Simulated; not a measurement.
The numbers below are computed, except where a source is named.
Pr3+, configuration [Kr] 4d10 4f2 5s2 5p5.75 6p0.25 (fractional occupations, a model configuration). Level of theory: scalar-relativistic Kohn-Sham, r2SCAN, spin-polarised, spherical densities, finite nucleus; open shells are filled with parallel spins first (spin-orbit coupling, left out, can overturn this in heavy ions); meta-GGA in the generalised Kohn-Sham scheme; Fermi nuclear charge, rms radius 4.8919 fm (a radial shooting solver on a logarithmic mesh with Libxc functionals).

Unscreened Slater integrals over Kohn-Sham orbitals (cm^-1). They are taken over the spin-up orbitals.

integral    value
F0(6p,6p)   49421
F2(6p,6p)   27655
F0(6p,4f)   64031
F2(6p,4f)   10324
G2(6p,4f)  2735.1
G4(6p,4f)  2521.3
F0(6p,5p)   61144
F2(6p,5p)   16718
G0(6p,5p)  3118.5
G2(6p,5p)  4326.8
F0(6p,5s)   62015
G1(6p,5s)  5043.0
F0(4f,4f)  203560
F2(4f,4f)   95683
F4(4f,4f)   59801
F6(4f,4f)   42955
F0(4f,5p)  139530
F2(4f,5p)   52087
G2(4f,5p)   29298
G4(4f,5p)   22429
F0(4f,5s)  153380
G3(4f,5s)   32479
F0(5p,5p)  118850
F2(5p,5p)   64602
F0(5p,5s)  125840
G1(5p,5s)   85113
F0(5s,5s)  134690

Derived for the open shells (J is the average intra-shell exchange parameter used in DFT+U). 4f: F4/F2 = 0.625, F6/F2 = 0.449, J = (286 F2 + 195 F4 + 250 F6)/6435 = 7734 cm^-1. 5p: J = F2/5 = 12920 cm^-1. 6p: J = F2/5 = 5531 cm^-1.

Cost: the calculation behind this needed 0.2 s of wall time on one thread (processor not recorded).
